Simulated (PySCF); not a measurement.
Cl2Te (SMILES Cl[Te]Cl), singlet, at a GFN2-xTB geometry (core potentials on Te); PySCF with PBE/def2-SVP, ddCOSMO(dichloromethane).

PySCF was given this input:
```python
from pyscf import gto, scf, dft, solvent

mol = gto.Mole()
mol.atom = '''
    Te    0.01895166   -0.01532053    0.61408441
    Cl    1.07835709    1.35677843   -0.94009723
    Cl   -1.13632687   -1.30991564   -0.93827862
'''
mol.basis = 'def2-svp'
mol.ecp = {'Te': 'def2-svp'}
mol.verbose = 4
mol.build()

mf = dft.RKS(mol)
mf.xc = 'pbe'
mf = mf.ddCOSMO()
mf.with_solvent.eps = 8.93
mf.kernel()
mf.analyze()
```

Output, abridged:

```
PySCF version 2.14.0

[INPUT] verbose = 4
[INPUT] num. atoms = 3
[INPUT] num. electrons = 58
[INPUT] charge = 0
[INPUT] spin (= nelec alpha-beta = 2S) = 0
[INPUT] symmetry False subgroup None
[INPUT] Mole.unit = angstrom
[INPUT] Symbol           X                Y                Z      unit          X                Y                Z       unit  Magmom
[INPUT]  1 Te     0.018951660000  -0.015320530000   0.614084410000 AA    0.035813447006  -0.028951605783   1.160451352265 Bohr   0.0
[INPUT]  2 Cl     1.078357090000   1.356778430000  -0.940097230000 AA    2.037799564583   2.563939644417  -1.776526295162 Bohr   0.0
[INPUT]  3 Cl    -1.136326870000  -1.309915640000  -0.938278620000 AA   -2.147346572284  -2.475381805884  -1.773089620335 Bohr   0.0

nuclear repulsion = 229.587701449451
number of shells = 26
number of NR pGTOs = 133
number of NR cGTOs = 62
basis = def2-svp
ecp = {'Te': 'def2-svp'}

******** <class 'pyscf.solvent._attach_solvent.ddCOSMORKS'> ********
method = ddCOSMORKS
initial guess = minao
damping factor = 0
level_shift factor = 0
DIIS = <class 'pyscf.scf.diis.CDIIS'>
diis_start_cycle = 1
diis_space = 8
diis_damp = 0
SCF conv_tol = 1e-09
SCF conv_tol_grad = None
SCF max_cycles = 50
direct_scf = True
direct_scf_tol = 1e-13
XC library pyscf.dft.libxc version 7.1.2
    S. Lehtola, C. Steigemann, M. J. T. Oliveira, and M. A. L. Marques,  SoftwareX 7, 1–5 (2018)
XC functionals = pbe
    J. P. Perdew, K. Burke, and M. Ernzerhof,  Phys. Rev. Lett. 77, 3865 (1996)
    J. P. Perdew, K. Burke, and M. Ernzerhof,  Phys. Rev. Lett. 78, 1396 (1997)
    J. P. Perdew, K. Burke, and M. Ernzerhof,  Phys. Rev. Lett. 77, 3865 (1996)
    J. P. Perdew, K. Burke, and M. Ernzerhof,  Phys. Rev. Lett. 78, 1396 (1997)
radial grids:
    Treutler-Ahlrichs [JCP 102, 346 (1995); DOI:10.1063/1.469408] (M4) radial grids

becke partition: Becke, JCP 88, 2547 (1988); DOI:10.1063/1.454033
pruning grids: <function nwchem_prune>
grids dens level: 3
symmetrized grids: False
atomic radii adjust function: <function treutler_atomic_radii_adjust>
small_rho_cutoff = 0
******** <class 'pyscf.solvent.ddcosmo.ddCOSMO'> ********
lebedev_order = 17 (110 grids per sphere)
lmax = 6
eta = 0.1
eps = 8.93
frozen = False
equilibrium_solvation = False
radial grids:
    Treutler-Ahlrichs [JCP 102, 346 (1995); DOI:10.1063/1.469408] (M4) radial grids

becke partition: Becke, JCP 88, 2547 (1988); DOI:10.1063/1.454033
pruning grids: <function nwchem_prune>
grids dens level: 3
symmetrized grids: False
atomic radii adjust function: <function treutler_atomic_radii_adjust>
Set gradient conv threshold to 3.16228e-05
Initial guess from minao.
tot grids = 59720
tot grids = 59718
ddCOSMO E_diel = -0.245314876492074
Solvent Energy = -0.245314876492074
init E= -1160.76615589231
  HOMO = -0.444905643057222  LUMO = -0.419852059611098  gap/eV = 0.68174
ddCOSMO E_diel = -0.140777293264517
Solvent Energy = -0.140777293264517
cycle= 1 E= -1185.22252948124  delta_E= -24.5  |g|= 3.22  |ddm|= 8.43
  HOMO = 0.13176429006472  LUMO = 0.164455909770817  gap/eV = 0.88958
ddCOSMO E_diel = -0.136372339781641
Solvent Energy = -0.136372339781641
cycle= 2 E= -1184.48654661802  delta_E= 0.736  |g|= 3.82  |ddm|= 9.05
  HOMO = -0.14543336215722  LUMO = -0.0722754989292098  gap/eV = 1.99073
ddCOSMO E_diel = -0.0127811684600934
Solvent Energy = -0.0127811684600934
cycle= 3 E= -1187.74294664946  delta_E= -3.26  |g|= 0.249  |ddm|= 5.27
  HOMO = -0.207187559568432  LUMO = -0.133514732787014  gap/eV = 2.00474
ddCOSMO E_diel = -0.00191527808774325
Solvent Energy = -0.00191527808774325
cycle= 4 E= -1187.75869951717  delta_E= -0.0158  |g|= 0.182  |ddm|= 0.876
  HOMO = -0.195019146441567  LUMO = -0.122231944738594  gap/eV = 1.98064
ddCOSMO E_diel = -0.0052616978305086
Solvent Energy = -0.0052616978305086
cycle= 5 E= -1187.77128066706  delta_E= -0.0126  |g|= 0.0423  |ddm|= 0.326
  HOMO = -0.190394067321947  LUMO = -0.117549211903713  gap/eV = 1.98221
ddCOSMO E_diel = -0.00461305166042333
Solvent Energy = -0.00461305166042333
cycle= 6 E= -1187.77174245356  delta_E= -0.000462  |g|= 0.00545  |ddm|= 0.069
  HOMO = -0.190193252897863  LUMO = -0.117365755012456  gap/eV = 1.98174
ddCOSMO E_diel = -0.00471041391949488
Solvent Energy = -0.00471041391949488
cycle= 7 E= -1187.77175250932  delta_E= -1.01e-05  |g|= 0.000894  |ddm|= 0.00747
  HOMO = -0.190179716427352  LUMO = -0.117348828741586  gap/eV = 1.98183
ddCOSMO E_diel = -0.00471940895294371
Solvent Energy = -0.00471940895294371
cycle= 8 E= -1187.77175276553  delta_E= -2.56e-07  |g|= 0.00031  |ddm|= 0.00169
  HOMO = -0.190171516598447  LUMO = -0.117339766601309  gap/eV = 1.98185
ddCOSMO E_diel = -0.00472395095733595
Solvent Energy = -0.00472395095733595
cycle= 9 E= -1187.77175279956  delta_E= -3.4e-08  |g|= 3.06e-05  |ddm|= 0.000522
  HOMO = -0.190171395988223  LUMO = -0.117341064732572  gap/eV = 1.98181
ddCOSMO E_diel = -0.00472338770731458
Solvent Energy = -0.00472338770731458
cycle= 10 E= -1187.77175279987  delta_E= -3.09e-10  |g|= 4.54e-06  |ddm|= 4.44e-05
  HOMO = -0.190170852655427  LUMO = -0.117340498443101  gap/eV = 1.98181
ddCOSMO E_diel = -0.00472355621636666
Solvent Energy = -0.00472355621636666
Extra cycle  E= -1187.77175279986  delta_E= 7.05e-12  |g|= 6.7e-06  |ddm|= 1.47e-05
converged SCF energy = -1187.77175279986
**** SCF Summaries ****
Total Energy =                       -1187.771752799864998
Nuclear Repulsion Energy =             229.587701449451458
One-electron Energy =                -2195.280301672799396
Two-electron Energy =                  777.925570979699160
Two-electron Coulomb Energy =          854.847390720611315
DFT Exchange-Correlation Energy =      -76.921819740912099
HOMO-LUMO gap [eV] =                     1.981814882444946
**** MO energy ****
MO #1   energy= -100.647044197496  occ= 2
MO #2   energy= -100.647023366809  occ= 2
MO #3   energy= -9.18263265188531  occ= 2
MO #4   energy= -9.18261503929614  occ= 2
MO #5   energy= -7.01351254167175  occ= 2
MO #6   energy= -7.01349697288856  occ= 2
MO #7   energy= -7.00357958809255  occ= 2
MO #8   energy= -7.00355176990722  occ= 2
MO #9   energy= -7.00153477424418  occ= 2
MO #10  energy= -7.00152078122496  occ= 2
MO #11  energy= -6.09646525542762  occ= 2
MO #12  energy= -4.2788563753583   occ= 2
MO #13  energy= -4.27565920023678  occ= 2
MO #14  energy= -4.25339035981755  occ= 2
MO #15  energy= -1.56609735538761  occ= 2
MO #16  energy= -1.56453143249801  occ= 2
MO #17  energy= -1.54640930978056  occ= 2
MO #18  energy= -1.54383511231632  occ= 2
MO #19  energy= -1.53905901887582  occ= 2
MO #20  energy= -0.776276766826139 occ= 2
MO #21  energy= -0.743406491483315 occ= 2
MO #22  energy= -0.573554825874162 occ= 2
MO #23  energy= -0.383193992646926 occ= 2
MO #24  energy= -0.352690648909564 occ= 2
MO #25  energy= -0.317397759278339 occ= 2
MO #26  energy= -0.295466959733083 occ= 2
MO #27  energy= -0.28724572509071  occ= 2
MO #28  energy= -0.282875707794587 occ= 2
MO #29  energy= -0.190170852655427 occ= 2
MO #30  energy= -0.117340498443101 occ= 0
MO #31  energy= -0.110134124260823 occ= 0
MO #32  energy= 0.181133746196828  occ= 0
MO #33  energy= 0.236295796003807  occ= 0
MO #34  energy= 0.243216007576232  occ= 0
MO #35  energy= 0.267386279812861  occ= 0
MO #36  energy= 0.268193443945604  occ= 0
MO #37  energy= 0.269840697512506  occ= 0
Dipole moment(X, Y, Z, Debye):  0.08054, -0.06438,  2.61353
```
